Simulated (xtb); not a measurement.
O2Si, charge +1, doublet, geometry from GFN2-xTB (a state made from the parent by changing its charge; the spin is typed, not shown lowest). Base run: GFN2-xTB (xtb).

Input for xtb:
```
$ xtb mol.xyz --gfn 2 --chrg 1 --uhf 1 --json

# file mol.xyz
3

O     -1.48961561     0.17688023    -0.04245102
Si    -0.00491603    -0.05453814     0.03992787
O      1.49821866    -0.08143848    -0.02742276
```

Each row names what was changed in the base input (with any setting that the change needs).

```
change                        ΔE vs base (eV)  SCF cycles
----------------------------  ---------------  ----------
base                                     0.00          14
charge = 2; multiplicity = 3            27.02          15
charge = 2; multiplicity = 1            26.40          15
charge = 3; multiplicity = 2            62.04          22
charge = 1; multiplicity = 4             7.70          13
charge = 0; multiplicity = 1           -17.92          11
charge = 1; multiplicity = 6            17.46          17
```

All states are at the same geometry, so the differences are vertical. In GFN-xTB differences between charges lack an empirical shift and aren't ionisation energies, and spin states lack spin polarisation.
